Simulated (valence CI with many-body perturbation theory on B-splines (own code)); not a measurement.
Bh CI: what the settings do

Computed by relativistic CI+MBPT: five valence electrons over a frozen Dirac-Fock core [He], radial functions for each j: 6 s, 6 p, 5 d, 3 f, 1 g, with the one-electron correlation potential Σ1, the two-electron term Σ2, the three-electron term Σ3, Breit, model QED; selected CI, second order for the rest, scaled by the run's own slope (own B-spline code, finite nucleus).

The last digits are not significant, and no measured levels were compared; by estimate large intervals hold to a few tenths of a per cent, small ones and those within an open d or f shell to about a per cent. Among the levels kept, up to 1700 cm⁻¹ of a level comes from second order outside the variational space, and about a tenth of that is noise between levels of different J, which matters for small intervals.

The reference run has the lowest level (2s^2 2p1/2^2 2p3/2) J=3/2 and an ionisation energy of 36800.2 eV. Its largest variational space holds 10000 state functions.

Levels are named by their leading jj configuration (3d3/2^4 stands for four electrons in 3d with j = 3/2), which in mixed levels can hold well under half, so a name can repeat and another be missing. Letters in brackets count levels of one name in rising energy.

Changed runs:
A. scale of Σ2 1 → 1.2
B. size limit of the variational space 10000 → 1500
C. size limit of the variational space 10000 → 3000; highest l with Σ1, explicit Σ2 and valence Breit (higher l get mean screening factors) 3 → 2
D. box radius (bohr) 0.5779 → 0.15 (bad on purpose)

Excitation energies of the reference run in eV, and shifts in cm⁻¹:

```csv
Level,Reference,A,B,C
(2s^2 2p1/2 2p3/2^2) J=3/2,8628,+268,-64,-345
(2s^2 2p1/2 2p3/2^2) J=5/2,8642,+340,-14,-42
(2s^2 2p1/2 2p3/2^2) J=1/2,8747,+399,-8.1,+151
(2s 2p1/2^2 2p3/2^2) J=5/2,9247,-916,-59,-337
(2s 2p1/2^2 2p3/2^2) J=1/2,9435,-996,-66,+156
(2s 2p1/2^2 2p3/2^2) J=3/2,9438,-1328,-166,+24
(2s^2 2p3/2^3) J=3/2,17427,+477,+11,-138
(2s^2 2p1/2^2 3s) J=1/2,17663,+396,-5.6,-442
(2s^2 2p1/2^2 3p1/2) J=1/2,17852,+197,+2.7,-393
(2s 2p1/2 2p3/2^3) J=3/2 [a],17946,-275,-11,-416
(2s 2p1/2 2p3/2^3) J=5/2,17985,-420,-35,-91
(2s 2p1/2 2p3/2^3) J=3/2 [b],18123,-686,-45,+164
Ionisation energy (eV),36800.2,+0.04,+0.012,-0.063
```

Run D: It gave no result. The program said: "need at least one array to concatenate".

Cost: 5 timed runs behind this (1 unconverged or failed) lasted 1.2 to 7.7 s of wall time each (median 3.2 s), on one thread of Arm Neoverse V2. The hosts were shared with other jobs.
